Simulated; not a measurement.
Values are calculated unless marked as measured or tabulated.
The molybdenum ion Mo3+, configuration [Kr] 4d3.

Level of theory: scalar-relativistic Kohn-Sham, BLYP, spin-unpolarised, spherical densities, point nucleus (a radial shooting solver on a logarithmic mesh with Libxc functionals).

Energy parts (hartree):
total: -4047.35173
kinetic: 4173.47439
electron-nucleus: -9707.26713
Hartree: 1609.49264
exchange-correlation: -123.05162

Orbitals (lengths in bohr, moments of r in powers of bohr; r(90%) holds 90 % of the orbital's charge):
orbital  occ.  eigenvalue (hartree)  r(90%)      <r^4>
1s          2             -729.8136  0.0630  7.206e-06
2s          2             -104.1145   0.237   0.001335
2p          6             -93.21512   0.218  0.0009566
3s          2             -18.70683   0.634    0.06886
3p          6             -15.13634   0.651    0.07604
3d         10              -9.32510   0.664    0.08336
4s          2              -3.53397    1.59      2.772
4p          6              -2.56712    1.79      4.386
4d          3              -1.20554    2.51      16.62
5s          0              -0.99068    3.86      95.93
5p          0              -0.76967    4.47      172.2

The highest occupied level is 4d at -32.804 eV. For comparison, the ionisation energy in NIST's Atomic Spectra Database is 40.3 eV (semi-empirical). In exact Kohn-Sham theory the highest level is minus the ionisation energy, but local and semilocal functionals leave it too shallow, through self-interaction and a potential that decays too fast; potentials with the right tail come closer. The density falls to 0.001 e/bohr^3 at r = 3.31 bohr.

Beside tabulated values, note that spin-unpolarised runs miss the spin-polarisation part of the exchange energy of open shells.

Time and hardware: the run behind this took 0.1 s of wall time on one thread (processor not recorded).
